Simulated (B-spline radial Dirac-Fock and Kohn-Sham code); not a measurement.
**Compton profile of Bh⁶⁶⁺**

System: bohrium as Bh⁶⁶⁺, configuration [Kr] 4d5 (predicted ground configuration).

Input file task.json (cfg lists n, l and occupation; rrms is the nuclear radius in fm):

```json
{"items": [{
  "Z": 107,
  "q": 66,
  "cfg": [[1, 0, 2], [2, 0, 2], [2, 1, 6], [3, 0, 2], [3, 1, 6], [3, 2, 10], [4, 0, 2], [4, 1, 6], [4, 2, 5]],
  "A": 270,
  "rrms": 5.9733,
  "do": ["scatter"],
  "s": [0.0, 0.05, 0.1, 0.15, 0.2, 0.25, 0.3, 0.35, 0.4, 0.45, 0.5, 0.6, 0.7, 0.8, 0.9, 1.0, 1.1, 1.2, 1.4, 1.6, 1.8, 2.0, 2.5, 3.0, 3.5, 4.0, 5.0, 6.0],
  "pz": [0, 0.1, 0.2, 0.3, 0.4, 0.5, 0.6, 0.8, 1.0, 1.2, 1.4, 1.6, 1.8, 2.0, 2.5, 3.0, 4.0, 5.0, 7.0, 10.0, 15.0, 20.0, 30.0, 40.0, 60.0, 100.0],
  "hv_scatter": [5000, 17479.3, 20000, 30000, 100000, 200000, 500000, 1000000]
}]}
```

Run with: `python xray_run.py task.json out`

Model: the impulse approximation on Dirac-Fock densities. Program: an atomic code on a B-spline grid. pz is in atomic units of momentum; subshell profiles are per electron, for a selection of subshells; open shells are spread over both j values by their weights.

| pz | J total | J 3p1/2 | J 4p1/2 | J 4p3/2 | J 4d5/2 |
| --- | --- | --- | --- | --- | --- |
| 4 | 1.157 | 0.0261 | 0.0466 | 0.0500 | 0.0406 |
| 5 | 1.093 | 0.0259 | 0.0432 | 0.0448 | 0.0399 |
| 7 | 0.9366 | 0.0251 | 0.0326 | 0.0302 | 0.0358 |
| 10 | 0.7025 | 0.0225 | 0.0154 | 0.0118 | 0.0233 |
| 15 | 0.4546 | 0.0154 | 0.00480 | 0.00580 | 0.00600 |
| 20 | 0.3136 | 0.00823 | 0.00438 | 0.00444 | 0.00270 |
| 30 | 0.1507 | 0.00167 | 0.00128 | 0.000703 | 0.00200 |
| 40 | 0.07901 | 0.000929 | 0.000304 | 0.000442 | 0.000760 |
| 60 | 0.02783 | 0.000736 | 0.000235 | 0.000237 | 8.05e-05 |
| 100 | 0.007225 | 0.000181 | 6.25e-05 | 2.57e-05 | 1.96e-06 |

Question: What is the peak value J(0), and which subshell contributes most to it?

Answer: J(0) = 1.271. The 4p3/2 subshell gives the largest part, 17 %.

Mean momentum ⟨p⟩ by subshell (a.u.): 1s1/2 155, 2s1/2 54.9, 2p1/2 70.1, 2p3/2 49.6, 3s1/2 26.5, 3p1/2 31.4, 3p3/2 25.4, 3d3/2 30.3, 3d5/2 28.8, 4s1/2 15.7, 4p1/2 17.7, 4p3/2 15.5, 4d3/2 17.5, 4d5/2 16.9.

Values without a named source are computed, but for edge energies of neutral atoms, which are taken from tables.
